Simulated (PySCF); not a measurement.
# Computed structure and properties of [Ra(CO)]2+

System: [Ra(CO)]2+ (singlet); start: template (C∞v). Method: PySCF 2.14.0, RKS PBE0, Ra CRENBL with ECP78, C def2-SVP, O def2-SVP; non-relativistic Hamiltonian with scalar-relativistic core potentials where named; density fitting; no spin-orbit coupling.

Input of the relaxation:

```python
mol = gto.M(atom='''
Ra     0.00000     0.00000    -0.37151
C      0.00000     0.00000     2.34249
O      0.00000     0.00000     3.49249''',
    basis={'Ra': 'CRENBL', 'C': 'def2-SVP', 'O': 'def2-SVP'},
    ecp={'Ra': 'CRENBL'},
    charge=2, spin=0)
mf = dft.RKS(mol, xc='PBE0')
mf.grids.atom_grid = (50, 194)
mf = mf.density_fit()  # fitting sets: Ra AutoAux, C def2-universal-JKFIT, O def2-universal-JKFIT
mf.conv_tol = 1e-08; mf.max_cycle = 55
mf.kernel(dm0)  # dm0: converged density of the start geometry
# quasi-Newton relaxation in Cartesian coordinates to a largest gradient under 0.00045 Eh/bohr, steps kept in the point group
```

Run from Python with OMP_NUM_THREADS=2; the lines above give its settings. Where DIIS fails, smearing, a level shift and second-order steps follow.
It took 6.3 s on 2 threads of AMD EPYC 7R43 64-Core Processor (Zen 3), on a shared host, from the converged density of the start.

Course of the relaxation:

| step | energy above end (eV) | largest force component within the symmetry (eV/Å) |
| --- | --- | --- |
| 0 | 0.3889 | 6.219 |
| 1 | 0.3252 | 8.065 |
| 2 | 0.0931 | 0.859 |
| 3 | 0.0392 | 0.817 |
| 4 | 0.0047 | 0.378 |
| 5 | 0.0003 | 0.077 |
| 6 | 0.0000 | 0.004 |

Relaxed geometry (C∞v):

```xyz
3

Ra    0.0000    0.0000   -0.6357
C     0.0000    0.0000    2.4911
O     0.0000    0.0000    3.6080
```

```
    contact      Å
Ra1–C2 (CO)  3.127
```

On the finer grid (75, 302):

```json
{"HOMO": "-20.41 eV", "LUMO": "-10.78 eV", "Dipole about the centre of mass": "1.50 D", "Set of Mulliken populations of Ra1 outside the core potential": "s 2.03, p 6.01, d 0.05", "D3(BJ) dispersion energy (not in the energies)": "-0.056 eV"}
```

| atom | Mulliken (e) | Löwdin (e) | spin (e) |
| --- | --- | --- | --- |
| Ra1 | 1.91 | 1.75 | 0.00 |
| C2 | -0.02 | 0.03 | 0.00 |
| O3 | 0.11 | 0.22 | 0.00 |

On the grid (50, 194), as all that follows. Harmonic modes: a minimum; lowest 153 cm⁻¹ (negative: unstable), highest 2372 cm⁻¹, zero-point energy 0.181 eV.

Taking off one CO (charge 0, singlet; the rest: singlet) in vacuum, both parts rigid, costs 0.82 eV; the small basis without counterpoise inflates it. Parting with an electron moved from the ligand to the metal can be far cheaper, even downhill.

Rigid scan of CO along the line from its metal:

```tsv
distance to C2 (Å)	energy (eV)
2.83	0.143
2.93	0.056
3.03	0.013
3.13	0.000
3.23	0.009
3.33	0.034
3.53	0.106
```

One start shape was tried, so this needn't be the lowest isomer.
